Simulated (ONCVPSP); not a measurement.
Pseudopotentials across the periodic table

Generated with ld1.x 7.5 (TM, RRKJ, ultrasoft, PAW), atompaw 4.2 or ONCVPSP 4.0.1. The cutoff is in Ry: for ld1.x and atompaw files where the sum of valence levels is converged to 10 mRy in a Bessel basis, for ONCV files where the hardest occupied wave has 1 mHa per electron of residual kinetic energy. The error is the largest all-electron minus pseudo excitation energy over each file’s own test configurations (ionisations up to +4, promotions, holes and added fractions of an electron), all of which were solved. The labels leave out finer settings (local radius, basis sizes, second energies), which also bear on the numbers. Spin-polarised tests are not counted. The rows are a selection from randomly drawn settings: files with unsolved tests, undetermined cutoffs or missed reference levels are left out.

A true bound ghost makes a file unfit for plane-wave use even where its test errors are small: the radial tests pick states by their node count and pass the ghost by.

| element | potential | cutoff (Ry) | largest error (meV) | bound ghosts |
| --- | --- | --- | --- | --- |
| Be | ONCV, PBEsol, fully relativistic, rc 0.45/0.40 (sp), local smoothed, core correction no, reference 1s2, qcut 26.2/20.3, projectors 2/1 | 489 | +0.7 | s |
| B | ONCV, PBE, scalar-relativistic, rc 1.20/1.25 (sp), local smoothed, core correction no, reference 2s1, qcut 4.8/6.3, projectors 1/2 | 27 | +224 | none |
| Si | ONCV, PBE, scalar-relativistic, rc 1.35/1.05/1.20 (spd), local smoothed, core correction no, reference 3s2, qcut 6.2/7.5/7, projectors 2/2/2 | 34 | +152 | s, p |
| Cl | ONCV, PBE, non-relativistic, rc 1.30/1.30 (sp), local smoothed, core correction no, reference 3s2 3p5, qcut 5.5/7.5, projectors 2/2 | 30 | +47 | none |
| Sb | ONCV, PBE, scalar-relativistic, rc 1.45/1.55/1.25 (spd), local smoothed, core correction yes, reference 4s2 4p6 4d10 5s1.75 5p3.25, qcut 8.6/11.3/12.8, projectors 2/2/3 | 98 | -134 | none |
| W | ONCV, PBE, scalar-relativistic, rc 1.60/1.35/2.00 (spd), local smoothed, core correction no, reference 5s2 5p6 5d4 6s1.75, qcut 6/6.9/6.1, projectors 2/2/2 | 78 | -1.9 | none |
| Po | ONCV, PBE, fully relativistic, rc 1.55/1.85/1.70 (spd), local smoothed, core correction no, reference 5d10 6s1.5 6p4.5, qcut 3.3/5.1/9.3, projectors 2/2/2 | 74 | -9.5 | s, p3/2, p1/2 |
| Fr | ONCV, PW91, fully relativistic, rc 2.30/3.35/2.60 (spd), local smoothed, core correction yes, reference 6s2 6p6 7s1, qcut 4.1/3.7/3.5, projectors 2/2/2 | 15 | +7.5 | none |

(1) Fill in the row for Fr: ONCV, LDA (Perdew-Zunger), scalar-relativistic, rc 2.80/3.40/3.25 (spd), local smoothed, core correction yes, reference 6s2 6p6 7p1, qcut 4.4/5/3, projectors 1/2/3.

(2) Fill in the row for At: ONCV, PBE, scalar-relativistic, rc 1.25/1.20/1.75 (spd), local smoothed, core correction no, reference 5s2 5p6 5d10 6s2 6p5, qcut 9.4/9.8/9.4, projectors 2/2/1.

Answers

(1) cutoff 15 Ry, largest error +123 meV, bound ghosts: none.

(2) cutoff 77 Ry, largest error -26 meV, bound ghosts: none.

Time and hardware: 10 timed runs behind this took 1.5 to 8.2 s of wall time each (median 4.9 s), on one thread (processor not recorded).
